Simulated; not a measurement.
`C#C[SiH2][AlH][SiH3]` + `[AlH2][SH]` → `[AlH2][S][AlH][SiH3]` + `C#C[SiH3]` at 600 K and 1 bar (cleavage of the Al–Si bond).

Isolated molecules relaxed with PBE0-D4/def2-TZVP; ΔE leaves out vibrations. CCSD(T)/CBS is the MP2 limit (def2-TZVPP, def2-QZVPP) plus CCSD(T) − MP2 in def2-TZVPP, frozen cores. This one scheme is used for every species. Each species was taken in one conformer, which may not be the lowest. Close contacts that the SMILES don't draw, and that count in the energies: H···Al 2.01 Å in `[AlH2][S][AlH][SiH3]`.

```csv
species,CCSD(T)/CBS energy (Eh),H − E (kJ/mol),S (J/(mol·K))
`C#C[SiH2][AlH][SiH3]`,-900.40976,257.4,509.8
`[AlH2][SH]`,-641.61836,94.5,317.9
`[AlH2][S][AlH][SiH3]`,-1174.55075,197.1,474.3
`C#C[SiH3]`,-367.52081,155.9,329.9
```

H − E and S are ideal-gas, rigid-rotor, harmonic terms from PBE0-D4/def2-TZVP, for one conformer and one mirror image of each species. 1 Eh = 2625.50 kJ/mol, R = 8.31446 J/(mol·K).

Question: By hand: ΔE, ΔH, ΔS and ΔG.

Answer: ΔE = (-1174.55075) + (-367.52081) − (-900.40976) − (-641.61836) = -0.04344 Eh = -114.1 kJ/mol. Δ(H − E) = 197.1 + 155.9 − 257.4 − 94.5 = 1.1, so ΔH = -113.0 kJ/mol. ΔS = 474.3 + 329.9 − 509.8 − 317.9 = -23.5 J/(mol·K). ΔG = -113.0 − 600 × (-23.5)/1000 = -98.9 kJ/mol.

Question: By hand: the equilibrium constant, and the temperature at which ΔG would vanish if ΔH and ΔS stayed fixed.

Answer: log₁₀ K = −ΔG/(RT ln 10) = 8.6. ΔG = 0 at ΔH/ΔS = 4809 K, far beyond where these terms or the molecules hold.

ΔH outweighs TΔS. A doubt of 5 kJ/mol in ΔE shifts log₁₀ K by 0.4 here. Other conformers and mirror images would add mixing entropy, several J/(mol·K) or more a flexible species. Modes under 60 cm⁻¹, often nearly free rotors, make the harmonic entropy too high. These are equilibria of isolated gas molecules and say nothing of rates. Largest T1 diagnostic: 0.015 (customary marks: 0.02 for closed shells, 0.045 for open ones).

Wall times of runs on species here (5 to 12 atoms): PBE0-D4/def2-TZVPP single point (4 runs), 0.85 to 8.5 s each on 2 to 4 threads; MP2/def2-QZVPP single point (3 runs), 4.9 to 48 s each on 2 to 4 threads; CCSD(T)/def2-TZVPP single point (4 runs), 5.5 s to 10 min each on 2 to 4 threads; CCSD(T)/def2-QZVPP single point, 59 s on 2 threads; PBE0-D4/def2-TZVP relaxation (4 runs), 4.9 s to 3.1 min each on 2 to 4 threads; PBE0-D4/def2-TZVP vibrational analysis (4 runs), 29 s to 4.4 min each on 2 to 4 threads. The processor was Arm Neoverse V1 (where recorded). Some hosts were shared, and the program was a development build.
